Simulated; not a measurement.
Results of a calculation; reference values are marked as such.
Ds I, 110 electrons, occupied as [Rn] 5f14 6d8.75 7s1.25 (fractional occupations, a model configuration).

Level of theory: scalar-relativistic Kohn-Sham, BP86, spin-polarised, spherical densities, point nucleus; open shells are filled with parallel spins first (spin-orbit coupling, left out, can overturn this in heavy ions) (a radial shooting solver on a logarithmic mesh with Libxc functionals).

Energy parts (hartree):
total: -44805.5469
kinetic: 59350.9101
electron-nucleus: -119522.2508
Hartree: 16030.6166
exchange-correlation: -664.8229

Orbitals (lengths in bohr, moments of r in powers of bohr; r(max) is where P^2 peaks; r(90%) holds 90 % of the orbital's charge):
orbital	occ.	eigenvalue (hartree)	r(90%)	<r>	r(max)
1s up	1	-6771.077	0.0192	0.01007	0.005465
1s down	1	-6771.077	0.0192	0.01007	0.005465
2s up	1	-1366.303	0.0670	0.04236	0.03530
2s down	1	-1366.302	0.0670	0.04236	0.03530
2p up	3	-1032.079	0.0700	0.04256	0.03265
2p down	3	-1032.078	0.0700	0.04256	0.03265
3s up	1	-363.8778	0.163	0.1106	0.1021
3s down	1	-363.8771	0.163	0.1106	0.1021
3p up	3	-274.6670	0.180	0.1202	0.1106
3p down	3	-274.6663	0.180	0.1202	0.1106
3d up	5	-219.9398	0.171	0.1107	0.09152
3d down	5	-219.9387	0.171	0.1107	0.09152
4s up	1	-102.6289	0.338	0.2361	0.2265
4s down	1	-102.6275	0.338	0.2361	0.2265
4p up	3	-73.82604	0.381	0.2647	0.2531
4p down	3	-73.82474	0.381	0.2647	0.2531
4d up	5	-52.99134	0.402	0.2734	0.2558
4d down	5	-52.98982	0.402	0.2734	0.2558
4f up	7	-33.35119	0.396	0.2601	0.2160
4f down	7	-33.34974	0.396	0.2601	0.2160
5s up	1	-25.94432	0.658	0.4681	0.4528
5s down	1	-25.94127	0.658	0.4681	0.4528
5p up	3	-16.44614	0.767	0.5419	0.5186
5p down	3	-16.44334	0.767	0.5419	0.5186
5d up	5	-8.93896	0.885	0.6138	0.5715
5d down	5	-8.93601	0.885	0.6137	0.5715
6s up	1	-4.41125	1.37	0.9708	0.9072
6s down	1	-4.40059	1.37	0.9695	0.9067
5f up	7	-2.06257	1.14	0.7525	0.6397
5f down	7	-2.05710	1.14	0.7515	0.6396
6p up	3	-1.96038	1.76	1.231	1.110
6p down	3	-1.93944	1.76	1.227	1.108
7s up	1	-0.32296	3.83	2.602	2.202
7s down	0.25	-0.28911	3.91	2.640	2.209
6d up	5	-0.23617	3.00	1.929	1.495
6d down	3.75	-0.20301	3.02	1.937	1.488

The highest occupied level is 6d down at -5.524 eV. Summed over all electrons, <r^2> = 79.59 bohr^2, which gives a Langevin (diamagnetic) susceptibility term of -63 x 10^-6 cm^3/mol. The density falls to 0.001 e/bohr^3 at r = 4.43 bohr.

Run time: the run behind this took 0.58 s (wall time) on one thread (processor not recorded).
